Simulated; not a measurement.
Reactions of C₂H₈FNOSi (`CO[Si](C)(N)F`).

Program: an electronic-structure code. Geometries: PBE0-D4/def2-TZVP. ΔE: electronic, gas phase. CCSD(T)/CBS adds triple-zeta CCSD(T) − MP2 to the extrapolated MP2 energy (def2 sets, frozen cores). This one scheme is used for every species, atoms too. No spin–orbit coupling; open shells (•) take unrestricted orbitals. Spin–orbit coupling would lower the free atoms: a little for C, F, O, Si. Each species was taken in one conformer, which may not be the lowest.

(1) Order these by ΔE at CCSD(T)/CBS, lowest first. (An estimate is asked.)
A. `CO[Si](C)(N)F` + `BO` → `C[Si](N)(F)BO` + CH₃OH
B. `CO[Si](C)(N)F` + H₂O → `CO[Si](C)(O)F` + NH₃
C. `CO[Si](C)(N)F` + CH₄ → `C[Si](C)(N)F` + CH₃OH
D. `CO[Si](C)(N)F` + HCl → `CO[Si](C)(N)Cl` + H–F
E. `CO[Si](C)(N)F` → 2 C• + F• + 8 H• + N• + O• + Si•
F. `CO[Si](C)(N)F` → `[CH2]` (triplet) + `CO[SiH](N)F`
G. `CO[Si](C)(N)F` + `CC(C)C=O` → `CC(=O)C(C)C` + `CO[SiH](N)F`

Largest T1 diagnostic: 0.014, for `BO`.

## Answers

(1) B (-11.2 kcal/mol), G (+6.7 kcal/mol), D (+10.3 kcal/mol), C (+27.9 kcal/mol), A (+36.0 kcal/mol), F (+116.6 kcal/mol), E (+1318.5 kcal/mol).

Wall-clock times of runs on species here: PBE0-D4/def2-TZVP relaxation (16 runs), 0.65 to 46 s each. They ran on 2 to 4 threads of various AMD EPYC and Intel Xeon processors (where recorded), plus one NVIDIA H100 GPU for 5 of the runs. Some shared hosts and GPUs; development build.
